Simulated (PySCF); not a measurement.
Several orderings of computed values.

Each SMILES stands for a single optimised conformer of the isolated species, non-relativistic unless stated; the electronic structure was computed with PySCF and density fitting.

The conformers computed, where there is a choice (atom-mapped SMILES and torsion angles):
- `[SiH3:1][O:2][SiH2:3][CH2:4][C@H:5]1[CH2:6][SiH2:7]1`: O2–Si3–C4–C5 -179°, Si3–C4–C5–C6 74°
- `[CH3:1][O:2][Si@@H:3]([F:4])[C@H:5]1[CH2:6][C@@H:7]1[CH2:8][CH:9]=[O:10]`: C1–O2–Si3–F4 57°, O2–Si3–C5–C6 -25°, C6–C7–C8–C9 -151°, C7–C8–C9–O10 2°
- `[CH2:1]=[C:2]([F:3])[C@@H:4]([F:5])[C@H:6]([CH3:7])[CH:8]=[O:9]`: C1–C2–C4–F5 -9°, C2–C4–C6–C7 -61°, C4–C6–C8–O9 -105°
- `[CH3:1][CH2:2][O:3][C:4]([CH3:5])([CH3:6])[CH2:7][CH3:8]`: C1–C2–O3–C4 -175°, C2–O3–C4–C5 -174°, O3–C4–C7–C8 52°
- `[CH3:1][O:2][CH2:3][C:4]1=[C:5]([F:6])[Si@H:7]([O:8][CH3:9])[CH2:10]1`: C1–O2–C3–C4 -177°, O2–C3–C4–C5 -140°, C5–Si7–O8–C9 92°
- `[N:1]#[C:2][CH2:3][Si@@H:4]([NH:5][SiH3:6])[SiH2:7][NH2:8]`: C2–C3–Si4–N5 -62°, C3–Si4–N5–Si6 -56°, C3–Si4–Si7–N8 119°, H–N8–Si7–Si4 50°, H–N8–Si7–Si4 -172°
- `[CH3:1][CH2:2][CH2:3]/[CH:4]=[N:5]/[CH3:6]`: C1–C2–C3–C4 66°, C2–C3–C4–N5 -125°
- `[CH3:1][CH2:2][CH2:3][P@H:4](=[S:5])[C:6]([F:7])=[C:8]([F:9])[F:10]`: C1–C2–C3–P4 -61°, C2–C3–P4–S5 -48°, C3–P4–C6–F7 43°
- `[SiH3:1][SiH2:2][O:3][SiH2:4][CH:5]1[CH2:6][CH2:7]1`: Si1–Si2–O3–Si4 -175°, Si2–O3–Si4–C5 -176°, O3–Si4–C5–C6 173°
- `[CH3:1][CH:2]([CH3:3])[O:4][C:5]([CH3:6])([CH3:7])[CH3:8]`: C1–C2–O4–C5 120°, C2–O4–C5–C6 -62°
- `[CH3:1][CH2:2][c:3]1[c:4]([CH3:5])[n:6]([CH3:7])[n:8][n+:9]1[CH3:10]`: C1–C2–C3–C4 -87°
- `[CH2:1]=[CH:2][c:3]1[c:4]([F:5])[cH:6][cH:7][cH:8][c:9]1[SH:10]`: C1–C2–C3–C4 -3°, H–S10–C9–C8 0°

Question: Rank by HOMO energy, highest first (PBE0/pcSseg-1 at GFN2-xTB geometries).
A. `CCOC(C)(C)CC`
B. `[SiH3]O[SiH2]C[C@H]1C[SiH2]1`
C. `C=C(F)[C@@H](F)[C@H](C)C=O`
D. `COCC1=C(F)[Si@H](OC)C1`
E. `CO[Si@@H](F)[C@H]1C[C@@H]1CC=O`
F. `C1CCNCC1`

Answer: F (-6.12 eV), B (-6.55 eV), D (-6.96 eV), A (-7.17 eV), E (-7.46 eV), C (-7.57 eV).

Question: Rank by dipole moment, lowest first (PBE0/pcSseg-1 at GFN2-xTB geometries).
A. `[C@H]1(C[SiH2]O[SiH3])C[SiH2]1`
B. `CCC/C=N/C`
C. `COCC1=C(F)[Si@H](OC)C1`
D. `CCC[P@H](=S)C(F)=C(F)F`
E. `[SiH3][SiH2]O[SiH2]C1CC1`
F. `N#CC[Si@@H](N[SiH3])[SiH2]N`

Answer: E (0.49 D), A (0.70 D), C (0.99 D), B (1.36 D), D (3.91 D), F (4.23 D).

Question: Rank by HOMO–LUMO gap, highest first (PBE0/pcSseg-1 at GFN2-xTB geometries).
A. `CCC/C=N/C`
B. `FC1[Si@H](OC)CC=1COC`
C. `CCc1c(C)n(C)n[n+]1C`
D. `C=C(F)[C@@H](F)[C@H](C)C=O`
E. `CO[Si@@H](F)[C@H]1C[C@@H]1CC=O`
F. `CC(OC(C)C)(C)C`
G. `CCOC(C)(C)CC`
H. `C=CC1=C(F)C=CC=C1S`

Answer: G (8.56 eV), F (8.37 eV), A (7.21 eV), B (6.97 eV), E (6.83 eV), C (6.70 eV), D (6.56 eV), H (5.20 eV).

By how much do the two ends of that ranking differ?

By 3.36 eV, between `CCOC(C)(C)CC` and `C=Cc1c(F)cccc1S`.

Question: Rank by smallest rotational constant, highest first (GFN2-xTB).
A. `c1(n(C)n[n+](c1CC)C)C`
B. `CCC/C=N/C`
C. `C1CCNCC1`
D. `COCC1=C(F)[Si@H](OC)C1`
E. `CO[Si@@H](F)[C@H]1C[C@@H]1CC=O`
F. `C=C(F)[C@@H](F)[C@H](C)C=O`
G. `[SiH3][SiH2]O[SiH2]C1CC1`

Answer: C (2.586 GHz), B (1.560 GHz), F (0.957 GHz), A (0.788 GHz), E (0.580 GHz), G (0.525 GHz), D (0.453 GHz).

By how much do the two ends of that ranking differ?

By 2.133 GHz, between `C1CCNCC1` and `COCC1=C(F)[Si@H](OC)C1`.

Run times: 13 timed runs behind this (PBE0/pcSseg-1 NMR shielding; inputs of 17 to 24 atoms) needed 19 s to 3.1 min of wall time each (median 69 s), on one thread of various Arm Neoverse and Intel Xeon processors (where recorded). Some hosts were shared with other jobs.
